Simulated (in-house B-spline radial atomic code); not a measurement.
**Rf IX (Rf8+): [Xe] 4f14 5d9 5f10 5g1 6s2 6p6 (an excited or competing configuration)**

All numbers are computed (Dirac-Hartree-Fock, average of configuration; Fermi nucleus of rms radius 5.95324 fm) with a radial B-spline atomic code at the basis-set limit, not measured.

Effective charges: Z_r = [3n² - l(l+1)]/(2<r>) from the radius, Z_e = n√(-2ε) from the energy, and Slater's rules. Values are occupation-weighted means over j. An effective charge above Z reflects the relativistic contraction of the inner shells.

```tsv
shell	electrons	ε (eV)	<r> (bohr)	Z_r	Z_e	Slater
1s	2	-158220	0.01124	133.40	107.84	103.70
2s	2	-31380	0.04624	129.76	96.05	99.85
2p	6	-25588	0.04466	111.95	86.73	99.85
3s	2	-8431.8	0.1213	111.28	74.68	92.75
3p	6	-6823.2	0.1273	98.21	67.18	92.75
3d	10	-5354.1	0.1188	88.38	59.51	82.85
4s	2	-2459	0.2611	91.93	53.78	76.25
4p	6	-1921	0.2835	81.12	47.53	76.25
4d	10	-1371.7	0.2963	70.87	40.16	64.85
4f	14	-879.89	0.2848	63.21	32.17	53.45
5s	2	-712.03	0.5266	71.22	36.17	46.35
5p	6	-530.48	0.5909	61.77	31.22	46.35
5d	9	-335.19	0.6771	50.95	24.82	33.20
6s	2	-216.81	1.076	50.17	23.95	17.75
5f	10	-162.86	0.8281	38.04	17.30	23.85
6p	6	-160.36	1.254	42.28	20.60	17.75
5g	1	-46.86	2.57	10.70	9.28	-
```

The least bound orbital is 5g7/2 at -46.82 eV, and it is also the most diffuse (<r> = 2.575 bohr). The part-filled 5d shell lies below the filled 6p shell in orbital energy.

Spin-orbit splittings of the orbital energies (j = l + 1/2 above j = l - 1/2 when positive): 2p 7197 eV, 3p 1725 eV, 3d 318.3 eV, 4p 481.8 eV, 4d 83.82 eV, 4f 23.52 eV, 5p 130.1 eV, 5d 19.87 eV, 5f 3.713 eV, 6p 30.47 eV, 5g -0.07799 eV.

For the 1s electron the small component carries 17.1 % of the norm, the zero-frequency Breit interaction raises the level by 794.2 eV, self-energy by 590.1 eV, and vacuum polarisation lowers it by 179.7 eV.

The density falls to 0.001 bohr⁻³ at 3.723 bohr; Σ<r²> = 39.539 bohr² gives, by the non-relativistic formula and without the paramagnetism of open shells, a Langevin diamagnetic susceptibility of -31.31×10⁻⁶ cm³/mol.

The run behind this took 2.1 s on one thread (processor not recorded).
